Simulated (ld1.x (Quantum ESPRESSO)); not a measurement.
## What one change does to a pseudopotential (U (Z = 92), TM semilocal)

ld1.x (Quantum ESPRESSO) 7.5 input, shortened:

```
&input
   title='U', zed=92., rel=1, dft='PBE', iswitch=3,
   config='[Rn] 5f3 6d1 7s1 7p0'
 /
 &inputp
   pseudotype=1, tm=.true., lloc=2,
   nlcc=.false.
 /
4
7S  1  0   1.00   0.00  3.10  3.10  0.0
6P  2  1   6.00   0.00  2.65  2.65  0.0
5F  4  3   3.00   0.00  1.95  1.95  0.0
6D  3  2   1.00   0.00  2.85  2.85  0.0
 &test
   configts(1)='5f3 6p6 6d1 7s1 7p0'
 /
```

All-electron outer shells of the reference configuration (PBE, scalar-relativistic, ld1.x):

```json
{"shell": "5d", "level (eV)": "-105.03", "outermost node (bohr)": "0.43", "outermost maximum (bohr)": "0.80"}
{"shell": "6s", "level (eV)": "-53.94", "outermost node (bohr)": "0.78", "outermost maximum (bohr)": "1.35"}
{"shell": "6p", "level (eV)": "-29.31", "outermost node (bohr)": "0.89", "outermost maximum (bohr)": "1.61"}
{"shell": "5f", "level (eV)": "-9.38", "outermost node (bohr)": "0.44", "outermost maximum (bohr)": "1.05"}
{"shell": "7s", "level (eV)": "-9.29", "outermost node (bohr)": "1.74", "outermost maximum (bohr)": "3.33"}
{"shell": "6d", "level (eV)": "-7.87", "outermost node (bohr)": "1.07", "outermost maximum (bohr)": "2.35"}
{"shell": "7p", "level (eV)": "-5.34", "outermost node (bohr)": "2.19", "outermost maximum (bohr)": "4.44"}
```

Change: core [Xe] 4f14 5d10, valence charge 14; reference 5f3 6s2 6p6 6d1 7s2 7p0; waves now 6s (bound): rc 1.60 bohr; 6p (bound): rc 1.80 bohr; 5f (bound): rc 1.75 bohr; 6d (bound): rc 4.20 bohr; core correction a·sin(br)/r model core, default radius (core density twice the valence density) (7s counted twice).

Cutoffs: the cutoffs (Ry, on a coarse ladder) from which the occupation-weighted sum of valence levels, in a spherical-Bessel basis at the reference potential, stays within 10 and 1 mRy of its value at 400 Ry; they do not see the model core or the augmentation charge, which bear on the density cutoff. Errors are all-electron minus pseudo energies relative to the spin-unpolarised reference configuration.

Task: What does the change do?

Result: The potential gets harder (80 Ry and 90 Ry → 90 Ry and 100 Ry); the number of tests that count goes from 6 to 5; neither file shows a bound ghost at the reference potential, the only one tested. The added semicore shells are compact, so their waves need more plane waves. A semilocal file is local in each channel, so a ghost entry of none says nothing of the separable form that plane-wave codes build from it. In the changed file ld1.x takes every shell without a wave as core, so the model core holds the 7s electrons as well and exchange and correlation see them twice. This cancels in the reference configuration, but the file is broken for other ones, and its errors say nothing about a proper core correction. Several settings change at once here, so the effects cannot be laid on one of them.

```csv
quantity,base,changed
"cutoff, loose",80 Ry,90 Ry
"cutoff, tight",90 Ry,100 Ry
loose cutoff by channel (10 mRy a level),"s 6 Ry, p 8 Ry, f 70 Ry, d 8 Ry","s 45 Ry, p 25 Ry, f 80 Ry, d 8 Ry"
bound ghosts,none,none
"largest miss of a reference level, eV",0.00,0.08
"tests counted (converged, no solver errors)",6 of 7,5 of 7
```

Base: Tests not counted: 5f3 6p6 6d1 7s1 7p1 (pseudo-atom not self-consistent, printed error -750 eV). ld1.x printed “convergence not achieved” for 2 of the counted tests; their residual had stalled under 1e-8, short of the target of 1e-14. Changed file: Tests not counted: 5f3 6s2 6p6 6d1 7s1 7p0 (pseudo-atom not self-consistent, printed error -1083 eV); 5f3 6s2 6p6 6d1 7s0 7p2 (solver errors, printed error -21.1 eV). These tests converged, but a pseudo level misses the all-electron one widely, so the file describes the atom poorly there or has found another state: 5f3 6s2 6p6 6d1 7s0 7p0: empty 7s by 10.4 eV; 5f3 6s2 6p6 6d0 7s0 7p0: empty 7s by 15.2 eV.

Time and hardware: of two timed runs behind this, the shorter needed 5.7 s of wall time and the longer 6.8 s, on one thread (processor not recorded).
